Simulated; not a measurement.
Reactions of BClH4OSSi (`BO[SiH](S)Cl`).

Computed with an electronic-structure code on PBE0-D4/def2-TZVP structures; ΔE is electronic, products minus reactants. CCSD(T)/CBS adds triple-zeta CCSD(T) − MP2 to the extrapolated MP2 energy (def2 sets, frozen cores). This one scheme is used for every species. Double bonds are as drawn, so ΔE can hold a change between cis and trans. For Ge outer-core shells are correlated without core-valence functions, which leaves a few kJ/mol of doubt a bond. Scalar relativity is left out up to krypton. One conformer a species, not always the lowest.

Question: Order these by ΔE at CCSD(T)/CBS, lowest first. (Best estimate.)
A. `BO[SiH](S)Cl` + `C/C=C(\F)OC` → `CO[SiH](S)Cl` + `BO/C(F)=C/C`
B. `BO[SiH](S)Cl` + `BCO[SiH3]` → `BC(B)O[SiH3]` + `O[SiH](S)Cl`
C. `BO[SiH](S)Cl` + `CNC(O)O` → `CN[SiH](S)Cl` + `BOC(O)O`
D. `BO[SiH](S)Cl` + `CCN` → `BNCC` + `O[SiH](S)Cl`
E. `BO[SiH](S)Cl` + `CO[CH2][AlH][CH3]` → `[BH2][AlH][CH2]OC` + `CO[SiH](S)Cl`
F. `BO[SiH](S)Cl` + `[SiH3][SiH2][GeH3]` → `B[SiH2][GeH3]` + `[SiH3]O[SiH](S)Cl`
G. `BO[SiH](S)Cl` + `CC[SiH2]S` → `BC[SiH2]S` + `CO[SiH](S)Cl`
H. `BO[SiH](S)Cl` + H₂O → `O[SiH](S)Cl` + `BO`

Answer: D (-6.5 kcal/mol), H (-2.2 kcal/mol), A (+2.6 kcal/mol), C (+8.1 kcal/mol), F (+12.0 kcal/mol), B (+27.3 kcal/mol), G (+38.3 kcal/mol), E (+63.4 kcal/mol).

Largest T1 diagnostic: 0.014, for `[BH2][AlH][CH2]OC`.

Wall times of runs on species here: PBE0-D4/def2-TZVP vibrational analysis (13 runs), 0.8 s to 3.9 min each. They ran on 2 to 4 threads of various AMD EPYC, Arm Neoverse and Intel Xeon processors (where recorded), plus one NVIDIA H100 GPU for one of the runs. Some shared hosts and GPUs; development build.
